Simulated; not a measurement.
## Match the barriers

Saddle point of CH$_{4}$F$_{2}$OSi, singlet (CH₄F₂OSi ([CH3][O][SiH]([F])[F]) → CH₄O ([CH3][OH]) + SiF₂ (still joined by a long Si–O bond); bonds formed: O2–H4; bonds broken: Si1–H4; bonds weakened to dative contacts: Si1–O2), PBE0-D4/def2-TZVP structure:

```tsv
atom	x (Å)	y (Å)	z (Å)
Si1	-1.4765	0.2280	0.7136
O2	0.0376	0.7017	-0.1137
C3	1.1642	-0.1164	-0.4615
H4	-0.1913	1.1953	1.0341
F5	-2.6023	0.2898	-0.4168
F6	-1.2585	-1.3479	0.9243
H7	2.0411	0.5241	-0.5439
H8	0.9584	-0.5824	-1.4252
H9	1.3273	-0.8923	0.2890
```

Basis: def2-TZVPP, with def2-QZVPP for the basis limit; cores frozen in the correlated methods. Extrapolation: Hartree–Fock as exp(−7.88 √X), correlation as X^−2.97. Four methods, as single points on the PBE0-D4 structures, gave these electronic barriers from the start structure: 64.70, 75.55, 86.87, 101.37 kcal/mol.

(1) The methods were, in alphabetical order, BHLYP-D4, HF, r2SCAN-D4, SPW92. Which gave which? (Judge from chemistry; the calculation decides.)

T1 diagnostic: at most 0.015. The restricted Hartree–Fock reference is unstable towards an unrestricted one at one or more of these structures.

Results:

(1) The calculation gives: SPW92 64.70; r2SCAN-D4 75.55; BHLYP-D4 86.87; HF 101.37 kcal/mol. For comparison, CCSD(T) at an estimated basis limit (MP2 extrapolated from triple and quadruple zeta, plus CCSD(T) − MP2 in triple zeta) gives 80.70 kcal/mol.

Losses and insertions of silylenes and their heavier kin drive the gas-phase chemistry of silicon and germanium vapour deposition.

Labels in which every atom is bracketed show which atoms are joined, not bond orders.

For scale, one of the runs: CCSD(T)/def2-TZVPP, 222 basis functions, launched by `dft run in.yaml --threads 4 --pin off --events-out ev --progress --plain --max-ram 9574MiB`. Time: 110 s of wall clock on 4 CPU threads of an Arm Neoverse V2; the host was shared. Peak host memory: 3.7 GiB.
